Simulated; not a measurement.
Results of a calculation; reference values are marked as such.
Valence configurations of the fermium ion Fm+ (all share [Rn]). Code: a radial shooting solver on a logarithmic mesh with Libxc functionals. Model: Dirac Kohn-Sham, PBEsol, spin-unpolarised, spherical densities, point nucleus; open shells fill j = l - 1/2 first. Energies are relative to 5f12 7s1; eigenvalues in eV.

5f12 7s1: E (eV) 0.000; e(5f5/2) -12.663; e(5f7/2) -10.707; e(7s1/2) -9.573
5f11 7s2: E (eV) 3.177; e(5f5/2) -18.504; e(5f7/2) -16.440; e(7s1/2) -11.100
5f13: E (eV) 0.636; e(5f5/2) -7.619; e(5f7/2) -5.769
5f11 7s1 7p1: E (eV) 7.303; e(5f5/2) -19.647; e(5f7/2) -17.581; e(7p1/2) -7.590; e(7s1/2) -11.750
5f12 6d1: E (eV) 3.001; e(5f5/2) -11.532; e(5f7/2) -9.581; e(6d3/2) -5.934
5f10 6d1 7s2: E (eV) 12.233; e(5f5/2) -23.044; e(5f7/2) -20.880; e(6d3/2) -10.247; e(7s1/2) -11.784
5f11.5 7s1 7p0.5: E (eV) 2.995; e(5f5/2) -16.100; e(5f7/2) -14.089; e(7p1/2) -6.819; e(7s1/2) -10.699
5f12 7p1: E (eV) 3.634; e(5f5/2) -13.867; e(5f7/2) -11.908; e(7p1/2) -6.633
5f10 7s2 7p1: E (eV) 15.497; e(5f5/2) -25.941; e(5f7/2) -23.767; e(7p1/2) -8.474; e(7s1/2) -13.126
5f12.5 7s0.5: E (eV) -0.106; e(5f5/2) -10.010; e(5f7/2) -8.107; e(7s1/2) -8.781

NIST lists [Rn] 5f12 7s1 as the ground configuration; this level of theory puts 5f12.5 7s0.5 lower, by 0.106 eV. The energies are those of spherical spin-averaged densities, not of single terms.

Cost: 10 timed runs behind this took 0.3 to 0.34 s of wall time each (median 0.32 s), on one thread of Arm Neoverse N1. The hosts were shared, so the times are rough.
